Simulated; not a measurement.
Consider the ligand exchange at the Si–N bond: `N[SiH2]CF` + silanol → `FC[SiH2]O[SiH3]` + NH₃.

Calculated with an electronic-structure code (gas phase, PBE0-D4/def2-TZVP geometries, no zero-point term in ΔE). CCSD(T)/CBS adds triple-zeta CCSD(T) − MP2 to the extrapolated MP2 energy (def2 sets, frozen cores). This one scheme is used for every species. DFT in def2-TZVPP. One conformer a species, not always the lowest.

(1) Is it downhill or uphill in electronic energy at CCSD(T)/CBS, and by how much? (An estimate is asked.)

(2) What do these levels give: r2SCAN-D4, ωB97X-V, ωB97M-V, B2PLYP, PBE, PBE0, HF/def2-TZVPP, MP2/def2-TZVPP, SCS-MP2/def2-TZVPP, CCSD(T)/def2-TZVPP, HF/CBS(def2), CCSD/CBS(def2)? (An estimate is asked.)

Largest T1 diagnostic among the species: 0.011.

## Answers

(1) The program gave: Downhill: ΔE = -64.6 kJ/mol.

(2) The calculation gave: r2SCAN-D4 -62.5, ωB97X-V -62.6, ωB97M-V -62.0, B2PLYP -63.1, PBE -53.4, PBE0 -56.3, HF/def2-TZVPP -70.8, MP2/def2-TZVPP -64.0, SCS-MP2/def2-TZVPP -65.8, CCSD(T)/def2-TZVPP -64.7, HF/CBS(def2) -72.4, CCSD/CBS(def2) -65.3 kJ/mol.

The D4 term adds −5.2 kJ/mol with B3LYP and −3.2 kJ/mol with PBE0; it sums over pairs of atoms, weighted by their polarisabilities, and B3LYP, whose exchange is more repulsive, gets the larger term. In def2-TZVPP, CCSD(T) changes the Hartree–Fock value by +6.2 kJ/mol (the triples alone add +0.8 kJ/mol) and MP2 changes it by +6.8 kJ/mol.

B3LYP here is the variant with VWN-RPA as its local correlation; programs differ in this.

Wall times of runs on species here (4 to 12 atoms): PBE0-D4/def2-TZVPP single point (4 runs), 0.46 to 3.6 s each; r2SCAN-D4/def2-TZVPP single point (4 runs), 1.4 to 6 s each; PBE0-D4/def2-TZVP relaxation (4 runs), 2.4 to 66 s each; CCSD(T)/def2-TZVPP single point (4 runs), 1.6 s to 3.9 min each. They ran on 2 to 4 threads of various AMD EPYC and Arm Neoverse processors (where recorded). Some hosts were shared with other jobs. The program was a development build.
